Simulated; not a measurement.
Question: The mean radii <r> (bohr) of the occupied orbitals of an atom or ion are listed with their occupations. Method: Dirac Kohn-Sham, PBE, spin-unpolarised, spherical densities, finite nucleus; Fermi nuclear charge, rms radius of each element as measured or else 0.836 A^(1/3) + 0.57 fm; computed with a radial shooting solver on a logarithmic mesh with Libxc functionals.

| orbital | occ. | <r> |
|---|---|---|
| 1s1/2 | 2 | 0.01088 |
| 2s1/2 | 2 | 0.04470 |
| 2p1/2 | 2 | 0.03523 |
| 2p3/2 | 4 | 0.04757 |
| 3s1/2 | 2 | 0.1176 |
| 3p1/2 | 2 | 0.1093 |
| 3p3/2 | 4 | 0.1313 |
| 3d3/2 | 4 | 0.1122 |
| 3d5/2 | 6 | 0.1184 |
| 4s1/2 | 2 | 0.2528 |
| 4p1/2 | 2 | 0.2488 |
| 4p3/2 | 4 | 0.2897 |
| 4d3/2 | 4 | 0.2820 |
| 4d5/2 | 6 | 0.2933 |
| 4f5/2 | 6 | 0.2736 |
| 4f7/2 | 8 | 0.2790 |
| 5s1/2 | 2 | 0.5060 |
| 5p1/2 | 2 | 0.5172 |
| 5p3/2 | 4 | 0.5997 |
| 5d3/2 | 4 | 0.6425 |
| 5d5/2 | 6 | 0.6685 |
| 6s1/2 | 2 | 1.047 |
| 6p1/2 | 2 | 1.120 |
| 5f5/2 | 6 | 0.8093 |
| 5f7/2 | 6 | 0.8269 |
| 6p3/2 | 4 | 1.308 |

Name the element and its charge. Open shells, if any, fill j = l - 1/2 first.

Answer: Z = 106, seaborgium, charge +8: Sg8+ in [Rn] 5f12. The 1s radius gives Z: for a bare nucleus <r> = (2 gamma + 1)/(2Z) with gamma = sqrt(1 - (Z/c)^2), 0.0107 bohr for Z = 106, and screening makes it slightly larger (0.01088 here). The occupations add up to 98, and the charge is Z minus that.

The calculation behind this needed 0.24 s on one thread of Arm Neoverse N1. The host was shared with other jobs, which can slow a run.
